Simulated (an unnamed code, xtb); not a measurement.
One start relaxed at several levels (xtb for GFN2-xTB, else the unnamed code in def2-TZVP; the unnamed code runs unrestricted): Cl3Ge (intended: SMILES [Cl][Ge]([Cl])[Cl]), all coordinates scaled by 0.88.

```xyz
4

Cl     1.1751    -1.2711     0.4238
Ge     0.1687     0.3722     0.3975
Cl    -1.6779    -0.1473     0.5771
Cl     0.3340     1.0462    -1.3983
```
Charge 0, spin multiplicity 2.

Bonds are judged by distance (1.2 times the sum of covalent radii, 1.32 for bridging hydrogen, 1.5 where pieces are held stiffly; atoms across a flat four-ring of two O, N, S or halogen bridges, and doubly bridged s-block atoms, are not joined).

The multiplicity alone is fixed; the levels may sit in different spatial states.

```
level      first stationary point  lowering from it (kcal/mol)  final structure  point group  Cl–Ge bonds (Å)  lowest mode (cm⁻¹)  rough cost (core-s, shared machine)
--------  -----------------------  ---------------------------  ---------------  -----------  ---------------  ------------------  -----------------------------------
GFN2-xTB                  minimum                          0.0       same bonds          C3v            2.190                 106                                    -
PBE                       minimum                          0.0       same bonds          C3v            2.180                 121                                  100
PBE0      not tested (no Hessian)                          0.0       same bonds          C3v            2.149                   -                                  300
```

GFN2-xTB: This xTB method has no spin polarisation; the multiplicity only sets the occupations.
PBE, PBE0: At the end point <S²> = 0.75.
